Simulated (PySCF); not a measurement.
CH$_{4}$BClO (SMILES COBCl), singlet, geometry from GFN2-xTB; HF/6-31G, IEF-PCM(chloroform) (PySCF).

Input for PySCF:
```python
from pyscf import gto, scf, solvent

mol = gto.M(
    atom='''
B    -0.44041029   -0.04213688    0.32881871
H    -1.42908407   -0.41104560    0.85668744
Cl    0.29831524    1.41848148    0.84281684
O     0.16285589   -0.68613245   -0.65953372
C    -0.27143629   -1.89627379   -1.23113805
H    -0.44861687   -1.72975572   -2.29525244
H     0.52157582   -2.63681981   -1.11204122
H    -1.18741196   -2.25917727   -0.75827558
''',
    basis='6-31g',
    verbose=4,
)

mf = scf.RHF(mol)
mf = mf.PCM()
mf.with_solvent.method = 'IEF-PCM'
mf.with_solvent.eps = 4.7113
mf.with_solvent.r_probe = 0.5
mf.kernel()
```

The log (banner, timings and long lists left out):

```
PySCF version 2.14.0

[INPUT] verbose = 4
[INPUT] num. atoms = 8
[INPUT] num. electrons = 40
[INPUT] charge = 0
[INPUT] spin (= nelec alpha-beta = 2S) = 0
[INPUT] symmetry False subgroup None
[INPUT] Mole.unit = angstrom
[INPUT] Symbol           X                Y                Z      unit          X                Y                Z       unit  Magmom
[INPUT]  1 B     -0.440410290000  -0.042136880000   0.328818710000 AA   -0.832254830540  -0.079627162944   0.621377306533 Bohr   0.0
[INPUT]  2 H     -1.429084070000  -0.411045600000   0.856687440000 AA   -2.700577501279  -0.776763608708   1.618904635955 Bohr   0.0
[INPUT]  3 Cl     0.298315240000   1.418481480000   0.842816840000 AA    0.563734102384   2.680541509968   1.592693000771 Bohr   0.0
[INPUT]  4 O      0.162855890000  -0.686132450000  -0.659533720000 AA    0.307753029872  -1.296602415677  -1.246338100716 Bohr   0.0
[INPUT]  5 C     -0.271436290000  -1.896273790000  -1.231138050000 AA   -0.512940248368  -3.583438120291  -2.326513736031 Bohr   0.0
[INPUT]  6 H     -0.448616870000  -1.729755720000  -2.295252440000 AA   -0.847763019160  -3.268764573200  -4.337398498340 Bohr   0.0
[INPUT]  7 H      0.521575820000  -2.636819810000  -1.112041220000 AA    0.985635452995  -4.982867280728  -2.101453345027 Bohr   0.0
[INPUT]  8 H     -1.187411960000  -2.259177270000  -0.758275580000 AA   -2.243883401433  -4.269226307143  -1.432933173146 Bohr   0.0

nuclear repulsion = 142.237149070542
number of shells = 30
number of NR pGTOs = 128
number of NR cGTOs = 48
basis = 6-31g
ecp = {}

******** <class 'pyscf.solvent._attach_solvent.PCMRHF'> ********
method = PCMRHF
initial guess = minao
damping factor = 0
level_shift factor = 0
DIIS = <class 'pyscf.scf.diis.CDIIS'>
diis_start_cycle = 1
diis_space = 8
diis_damp = 0
SCF conv_tol = 1e-09
SCF conv_tol_grad = None
SCF max_cycles = 50
direct_scf = True
direct_scf_tol = 1e-13
******** <class 'pyscf.solvent.pcm.PCM'> (In testing) ********

WARN: PCM is an experimental feature. It is still in testing.
Features and APIs may be changed in the future.

lebedev_order = 29 (302 grids per sphere)
eps = 4.7113
frozen = False
Set gradient conv threshold to 3.16228e-05
Initial guess from minao.
PCM E_diel = -3.65431791393408e-05
Solvent Energy = -3.65431791393408e-05
init E= -599.896980444636
  HOMO = -0.372026724991028  LUMO = 0.0805841949481909  gap/eV = 12.31617
PCM E_diel = -0.00500261674497628
Solvent Energy = -0.00500261674497628
cycle= 1 E= -599.148903122322  delta_E= 0.748  |g|= 0.476  |ddm|= 2.43
  HOMO = -0.438287259350834  LUMO = 0.116014793835562  gap/eV = 15.08333
PCM E_diel = -0.00293642771416095
Solvent Energy = -0.00293642771416095
cycle= 2 E= -599.203551146494  delta_E= -0.0546  |g|= 0.249  |ddm|= 0.652
  HOMO = -0.452663228935833  LUMO = 0.131652898982048  gap/eV = 15.90005
PCM E_diel = -0.0033525420153782
Solvent Energy = -0.0033525420153782
cycle= 3 E= -599.21557476456  delta_E= -0.012  |g|= 0.0478  |ddm|= 0.203
  HOMO = -0.45297010446841  LUMO = 0.142853920828074  gap/eV = 16.21320
PCM E_diel = -0.00334985206002623
Solvent Energy = -0.00334985206002623
cycle= 4 E= -599.21623473628  delta_E= -0.00066  |g|= 0.0118  |ddm|= 0.0633
  HOMO = -0.451616744896587  LUMO = 0.140754502080492  gap/eV = 16.11924
PCM E_diel = -0.0033350125376002
Solvent Energy = -0.0033350125376002
cycle= 5 E= -599.216286214858  delta_E= -5.15e-05  |g|= 0.00193  |ddm|= 0.0215
  HOMO = -0.452244028231167  LUMO = 0.140397750395534  gap/eV = 16.12660
PCM E_diel = -0.00333658085823064
Solvent Energy = -0.00333658085823064
cycle= 6 E= -599.21628866338  delta_E= -2.45e-06  |g|= 0.000588  |ddm|= 0.00542
  HOMO = -0.452133656891012  LUMO = 0.140569710254332  gap/eV = 16.12828
PCM E_diel = -0.00333647990562937
Solvent Energy = -0.00333647990562937
cycle= 7 E= -599.216288908536  delta_E= -2.45e-07  |g|= 0.000164  |ddm|= 0.00175
  HOMO = -0.452118267945003  LUMO = 0.140572530859833  gap/eV = 16.12794
PCM E_diel = -0.00333627360160151
Solvent Energy = -0.00333627360160151
cycle= 8 E= -599.216288930153  delta_E= -2.16e-08  |g|= 4.76e-05  |ddm|= 0.000474
  HOMO = -0.452125642123899  LUMO = 0.140573381398422  gap/eV = 16.12816
PCM E_diel = -0.003336385271645
Solvent Energy = -0.003336385271645
cycle= 9 E= -599.216288931645  delta_E= -1.49e-09  |g|= 1.27e-05  |ddm|= 0.000108
  HOMO = -0.45212244488064  LUMO = 0.140574353536852  gap/eV = 16.12810
PCM E_diel = -0.00333643293853224
Solvent Energy = -0.00333643293853224
cycle= 10 E= -599.21628893177  delta_E= -1.26e-10  |g|= 3.92e-06  |ddm|= 3.3e-05
  HOMO = -0.452122707985637  LUMO = 0.140574119331927  gap/eV = 16.12810
PCM E_diel = -0.00333645667221721
Solvent Energy = -0.00333645667221721
Extra cycle  E= -599.216288931779  delta_E= -8.64e-12  |g|= 1.73e-06  |ddm|= 7.02e-06
converged SCF energy = -599.216288931779
```
